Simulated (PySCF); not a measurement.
Rn⁶⁰⁺ (radon, charge +60) across methods

[Ar] 3d8, high-spin 3F determinant. All numbers are calculated (PySCF 2.14, no relativity, point nucleus, in an even-tempered Gaussian basis (16 s from 17 bohr⁻², ratio 2.5; 10 p from 22 bohr⁻², ratio 2.5; 7 d from 22 bohr⁻², ratio 2.5; 4 f from 86 bohr⁻², ratio 2.7; 3 g from 130 bohr⁻², ratio 2.7)).

```json
{"method": "PBE", "E (hartree)": "-18667.98", "mean ε 3p β (eV)": "-6820.1", "mean ε 3d α (eV)": "-6436.7", "mean ε 3d β (eV)": "-6424.5", "Σ⟨r²⟩ (bohr²)": "0.5102", "⟨S²⟩": "2.000"}
{"method": "PBE0", "E (hartree)": "-18668.35", "mean ε 3p β (eV)": "-6842.8", "mean ε 3d α (eV)": "-6458.8", "mean ε 3d β (eV)": "-6445.4", "Σ⟨r²⟩ (bohr²)": "0.5101", "⟨S²⟩": "2.000"}
{"method": "LDA", "E (hartree)": "-18657.95", "mean ε 3p β (eV)": "-6818.3", "mean ε 3d α (eV)": "-6435.6", "mean ε 3d β (eV)": "-6422.1", "Σ⟨r²⟩ (bohr²)": "0.5105", "⟨S²⟩": "2.000"}
{"method": "PBEsol", "E (hartree)": "-18663.38", "mean ε 3p β (eV)": "-6819.0", "mean ε 3d α (eV)": "-6436.0", "mean ε 3d β (eV)": "-6423.1", "Σ⟨r²⟩ (bohr²)": "0.5103", "⟨S²⟩": "2.000"}
{"method": "r2SCAN", "E (hartree)": "-18669.17", "mean ε 3p β (eV)": "-6829.8", "mean ε 3d α (eV)": "-6445.1", "mean ε 3d β (eV)": "-6433.1", "Σ⟨r²⟩ (bohr²)": "0.5100", "⟨S²⟩": "2.000"}
{"method": "UHF", "E (hartree)": "-18667.97344", "mean ε 3p β (eV)": "-6908.4", "mean ε 3d α (eV)": "-6523.0", "mean ε 3d β (eV)": "-6505.9", "Σ⟨r²⟩ (bohr²)": "0.5099", "⟨S²⟩": "2.000"}
{"method": "BHandHLYP", "E (hartree)": "-18669.32", "mean ε 3p β (eV)": "-6865.0", "mean ε 3d α (eV)": "-6480.6", "mean ε 3d β (eV)": "-6466.1", "Σ⟨r²⟩ (bohr²)": "0.5100", "⟨S²⟩": "2.000"}
```

A non-relativistic calculation at this Z misses sizeable relativistic shifts. Spin-orbit coupling is strong in this species (close to jj coupling), so the high-spin LS determinant is a model state, not a physical level.
